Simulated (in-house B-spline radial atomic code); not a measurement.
Settings and results of a run for Am⁴⁷⁺ (with a hole in an inner shell). Computed with a radial B-spline atomic code at the basis-set limit: Dirac-Hartree-Fock, average of the jj configuration, Fermi nucleus of rms radius 5.9048 fm.

In the input, a minus or plus after the letter marks the j = l - 1/2 or j = l + 1/2 subshell.

Command:
```bash
python run_scf.py task.json out
```
Settings (nuclear radius in fm, mass in u):
```
Z                95
configuration    1s2 2s2 2p-1 2p+4 3s2 3p6 3d10 4s2 4p6 4d10 4f3
hamiltonian      dirac
method           hf
spin_polarised   False
nucleus          fermi
rms_radius       5.9048
atomic_mass      243.06138
speed_of_light   137.035999084
```

Output (hartree, bohr):
```
 radial grid: 56 intervals, B-splines of order 8, outer radius 2.1803 bohr

 iter        energy (Eh)    residual
    1      -28055.633843    1.02e+01
    2      -28199.516324    1.54e+00
    3      -28204.602584    5.97e-01
    4      -28205.427161    2.35e-01
    5      -28205.579349    4.92e-02
    6      -28205.585588    5.88e-04
    7      -28205.585588    2.13e-05
    8      -28205.585588    2.36e-07

 total energy                    -28205.58559
 kinetic                           35123.3023
 electron-nucleus                 -69291.5718
 electron-electron                  5962.6839

 first-order corrections (not in the total)
   Gaunt                            41.8452
   retardation                      -4.3844
   frequency dependence             -1.1956
   self-energy                      38.6988
   Uehling                         -10.1154
   Wichmann-Kroll                    0.5571
   recoil                            0.0398

 orbital      occ     eigenvalue          <r>       <r^2>       <1/r>       r_max    small
 1s1/2      2.000     -4728.3611    0.0130048  0.00023859     129.845    0.007661  1.37e-01
 2s1/2      2.000      -971.9838    0.0535557  0.00347104     33.2107     0.04606  3.28e-02
 2p1/2      1.000      -944.5025    0.0433394  0.00239632     33.0744     0.03261  3.28e-02
 2p3/2      4.000      -776.0644    0.0536674  0.00351082     23.7751     0.04179  2.76e-02
 3s1/2      2.000      -309.8309     0.138274   0.0220331     12.1871      0.1294  1.16e-02
 3p1/2      2.000      -295.8276     0.129435   0.0196796     12.1566      0.1196  1.16e-02
 3p3/2      4.000      -256.0886     0.147608   0.0253321     9.60828      0.1372  9.98e-03
 3d3/2      4.000      -234.4803     0.126821   0.0188183     9.49052      0.1051  9.82e-03
 3d5/2      6.000      -226.6154      0.13204   0.0202741     9.01153      0.1097  9.46e-03
 4s1/2      2.000      -132.4922     0.286927   0.0928575     5.51246      0.2799  4.70e-03
 4p1/2      2.000      -126.0104     0.282711   0.0908689     5.43755      0.2746  4.64e-03
 4p3/2      4.000      -113.8079     0.311142    0.109709     4.60185      0.3043  4.13e-03
 4d3/2      4.000      -103.5448     0.300269    0.103319     4.45932      0.2883  3.93e-03
 4d5/2      6.000      -101.1811     0.308298    0.108701     4.29187      0.2964  3.81e-03
 4f5/2      1.286       -89.2979     0.280529   0.0893841     4.11693      0.2406  3.53e-03
 4f7/2      1.714       -88.5809     0.284133   0.0915479     4.05423      0.2439  3.48e-03
```

Run time, properties included: 1.1 s on 1 thread of Arm Neoverse N1, on a shared host.

For the Dirac Hamiltonian the kinetic term is c α·p + (β - 1)c².
